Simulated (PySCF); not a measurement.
An unknown gives this computed stick spectrum. The calculation used PySCF, TDDFT CAM-B3LYP/def2-SVPD, vertical, gas phase, core orbitals frozen in the response. Geometries: GFN2-xTB, one conformer each.

```json
{"state": "S1", "E (eV)": "5.44", "λ (nm)": "227.8", "f": "0.247"}
{"state": "S2", "E (eV)": "6.00", "λ (nm)": "206.6", "f": "0.029"}
{"state": "S3", "E (eV)": "6.32", "λ (nm)": "196.3", "f": "0.065"}
{"state": "S4", "E (eV)": "6.48", "λ (nm)": "191.2", "f": "0.0031"}
{"state": "S5", "E (eV)": "6.67", "λ (nm)": "185.8", "f": "0.072"}
{"state": "S6", "E (eV)": "6.87", "λ (nm)": "180.4", "f": "0.0036"}
{"state": "S7", "E (eV)": "7.01", "λ (nm)": "176.9", "f": "0.047"}
{"state": "S8", "E (eV)": "7.28", "λ (nm)": "170.4", "f": "0.0084"}
```

Triplets computed (Tamm–Dancoff): 3.85, 4.86, 5.89 eV.

Orbital energies (eV): HOMO-3 -11.37, HOMO-2 -10.67, HOMO-1 -9.06, HOMO -7.51, LUMO 0.71, LUMO+1 1.45, LUMO+2 1.55.

Question: Which structure fits? All have the formula C4H8Si.
A. `CC#C[SiH2]C`
B. `C#C[SiH2]CC`
C. `C=C[C@H]1C[SiH2]1`

Answer: C. Its S1, at 5.44 eV, is the lowest among the candidates; the nearest of the others has S1 at 6.09 eV. S1 is HOMO→LUMO (94%). Löwdin shares by element: HOMO carbon 59% or more, silicon 19% (atoms not listed hold the other 22%); LUMO silicon 33%, carbon 22% or more, hydrogen 10% or more (atoms not listed hold the other 36%). At the same level the other candidates give, for their lowest levels:
- `C#C[SiH2]CC`: 6.16 eV (f 0.000); 6.41 eV (f 0.004); 6.41 eV (f 0.001); 7.78 eV (f 0.136); 7.99 eV (f 0.018); T1 5.09 eV; HOMO -9.37, LUMO 0.97 eV
- `CC#C[SiH2]C`: 6.09 eV (f 0.000); 6.32 eV (f 0.003 summed over 2 states); 7.17 eV (f 0.014); 7.18 eV (f 0.004); 7.91 eV (f 0.407); T1 5.10 eV; HOMO -8.89, LUMO 1.10 eV

The values belong to the conformer `[CH2:1]=[CH:2][C@H:3]1[CH2:4][SiH2:5]1`: C1–C2–C3–C4 -22°.

Timing: 3 timed runs behind this (TDDFT CAM-B3LYP/def2-SVPD; inputs of 13 atoms) took 18 to 29 s of wall time each, on one thread of Arm Neoverse V2 or Intel Xeon Platinum 8488C. The hosts were shared with other jobs, which can slow a run.
